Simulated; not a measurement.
Compare A (`[GeH3][N]1C=C1`) with its isomer B (`[GeH3][CH]1C=N1`).

Calculated with an electronic-structure code (gas phase, PBE0-D4/def2-TZVP geometries, no zero-point term in ΔE). CBS: MP2 limit from def2 TZ/QZ plus the TZ coupled-cluster correction, frozen cores. Functionals use def2-TZVPP. B3LYP here is the variant with VWN-RPA as its local correlation; programs differ in this. For Ge outer-core shells are correlated without core-valence functions, which leaves a few kJ/mol of doubt a bond. Scalar relativity is left out up to krypton.

Task: Which isomer does CCSD(T)/CBS put lower? Give the gap. (Best estimate.)

Result: The calculation gave: B, by 31.7 kcal/mol.

Task: Give E(B) − E(A) in kcal/mol with CCSD/def2-TZVPP, B3LYP-D4, ωB97M-V, HF/def2-TZVPP, BLYP-D4, PBE-D4, CCSD(T)/def2-TZVPP. (An estimate is asked.)

Result: the program gave: CCSD/def2-TZVPP -33.5, B3LYP-D4 -31.4, ωB97M-V -32.5, HF/def2-TZVPP -34.7, BLYP-D4 -30.2, PBE-D4 -31.4, CCSD(T)/def2-TZVPP -33.0. None reverses the order clearly.

Task: Does the order hold for the free energy at 298.15 K (harmonic terms from PBE0-D4)? (An estimate is asked.)

Result: Computed: Yes: G(B) − G(A) = -30.2 kcal/mol.

Largest T1 diagnostic: 0.013.

From PBE to PBE0 (25 % exact exchange), in def2-TZVPP and without D4, E(B) − E(A) moves by −1.3 kcal/mol. At CCSD(T), def2-SVP lies −5.0 kcal/mol from the extrapolated value and def2-TZVPP −1.3 kcal/mol.

Wall-clock times of runs on species here (9 atoms): BLYP-D4/def2-TZVPP single point (2 runs), 2.3 to 2.8 s each; B3LYP-D4/def2-TZVPP single point (2 runs), 4.8 to 6 s each; wB97M-V/def2-TZVPP single point (2 runs), 14 to 17 s each; PBE0-D4/def2-TZVP vibrational analysis (2 runs), 2.4 to 3 min each. They ran on 2 threads of Arm Neoverse V1 or Arm Neoverse V2. The hosts were shared with other jobs. The program was a development build.
